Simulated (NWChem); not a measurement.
# C$_{2}$H$_{4}$F$_{2}$OSi; SMILES O=C[C@H](F)[SiH2]F

```xyz
10

O     -0.9905    -2.2200     0.4064
C     -0.9309    -1.2164    -0.2458
C      0.3356    -0.4669    -0.5319
F      1.4418    -1.1516    -0.0930
Si     0.4029     1.2345     0.3395
F     -0.8461     2.1134    -0.2184
H     -1.8413    -0.7300    -0.6872
H      0.4003    -0.3048    -1.6265
H      0.2581     1.0528     1.8054
H      1.6773     1.9026    -0.0260
```
Atoms are numbered in this order, from 1.

All runs: NWChem. The geometry was optimised at PBE0/def2-SVP. Ions are spin-unrestricted doublets at the neutral geometry; other ion states weren't tried.

Problem. Order these by “ΔSCF minus −ε(HOMO) (eV)”, lowest first: PBE/def2-SVP; M06-2X/def2-SVP; B3LYP/def2-SVP.

Solution. M06-2X/def2-SVP (1.10), B3LYP/def2-SVP (2.68), PBE/def2-SVP (3.69)
